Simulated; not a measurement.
Consider the cleavage of the B–Si bond: `CB[SiH]1C[SiH2]1` + `BS` → `BSBC` + `C1[SiH2][SiH2]1`.

Isolated molecules relaxed with PBE0-D4/def2-TZVP; ΔE leaves out vibrations. CCSD(T)/CBS is the MP2 limit (def2-TZVPP, def2-QZVPP) plus CCSD(T) − MP2 in def2-TZVPP, frozen cores. This one scheme is used for every species. Functionals use def2-TZVPP. B3LYP here is the variant with VWN-RPA as its local correlation; programs differ in this. Each species was taken in one conformer, which may not be the lowest.

`CB[SiH]1C[SiH2]1`:

Z-matrix (Å, degrees):
```
Si
C 1 1.892
Si 1 2.380 2 50.8
B 1 2.251 2 93.6 3 -27.0
H 1 1.478 2 115.4 3 -128.3
H 1 1.483 2 112.8 3 101.3
H 2 1.088 1 112.5 3 112.5
H 2 1.086 1 118.1 3 -114.9
H 3 1.500 1 105.0 2 101.1
C 4 1.581 1 127.7 2 143.5
H 4 1.208 1 90.5 2 -88.2
H 10 1.095 4 110.5 1 173.9
H 10 1.096 4 110.5 1 57.0
H 10 1.093 4 114.4 1 -64.3
```

`BS`:

Z-matrix (Å, degrees):
```
B
S 1 1.765
H 1 1.192 2 115.8
H 1 1.190 2 121.4 3 -180.0
H 2 1.344 1 99.2 3 180.0
```

`BSBC`:

```xyz
10

B     2.377    0.053    0.494
S     1.127    0.142   -0.783
B    -0.433   -0.029    0.129
C    -1.792   -0.011   -0.620
H     2.063   -0.088    1.634
H     3.515    0.140    0.149
H    -0.366   -0.158    1.315
H    -2.323   -0.951   -0.421
H    -1.732    0.133   -1.700
H    -2.435    0.769   -0.195
```

`C1[SiH2][SiH2]1`:

```xyz
9

C     0.870   -0.218    0.416
Si   -0.996   -0.106    0.743
Si    0.044    0.345   -1.197
H     1.506    0.504    0.924
H     1.315   -1.211    0.424
H    -1.435    0.970    1.662
H    -1.698   -1.390    0.974
H     0.065   -0.626   -2.317
H     0.328    1.733   -1.628
```

**Question.** Is it downhill or uphill in electronic energy at CCSD(T)/CBS, and by how much? (An estimate is asked.)

**Answer.** The calculation gave: Downhill: ΔE = -8.4 kcal/mol.

**Question.** What do these levels give: B3LYP-D4, B3LYP, SCS-MP2/def2-TZVPP, CCSD/def2-TZVPP, CCSD(T)/def2-TZVPP, HF/def2-QZVPP? (An estimate is asked.)

**Answer.** The calculation gave: B3LYP-D4 -9.2, B3LYP -10.9, SCS-MP2/def2-TZVPP -10.0, CCSD/def2-TZVPP -10.7, CCSD(T)/def2-TZVPP -8.0, HF/def2-QZVPP -24.5 kcal/mol.

Largest T1 diagnostic among the species: 0.015.

From PBE to PBE0 (25 % exact exchange), in def2-TZVPP and without D4, ΔE moves by −3.0 kcal/mol. The D4 term adds +1.7 kcal/mol with B3LYP and +1.0 kcal/mol with PBE0; it sums over pairs of atoms, weighted by their polarisabilities, and B3LYP, whose exchange is more repulsive, gets the larger term. In def2-TZVPP, CCSD(T) changes the Hartree–Fock value by +16.4 kcal/mol (the triples alone add +2.6 kcal/mol) and MP2 changes it by +16.9 kcal/mol.

Wall-clock times of runs on species here (5 to 14 atoms): PBE0-D4/def2-TZVPP single point (4 runs), 0.55 to 4.3 s each on 2 to 4 threads; B3LYP-D4/def2-TZVPP single point (4 runs), 0.75 to 7 s each on 2 to 4 threads; CCSD(T)/def2-QZVPP single point, 12 s on 2 threads; MP2/def2-QZVPP single point (3 runs), 14 to 40 s each on 2 to 4 threads; CCSD(T)/def2-TZVPP single point (4 runs), 1.5 s to 14 min each on 2 to 4 threads; PBE0-D4/def2-TZVP vibrational analysis (3 runs), 8 to 73 s each on 2 threads. They ran on various AMD EPYC, Arm Neoverse and Intel Xeon processors. The hosts were shared, so the times are rough. The program was a development build.
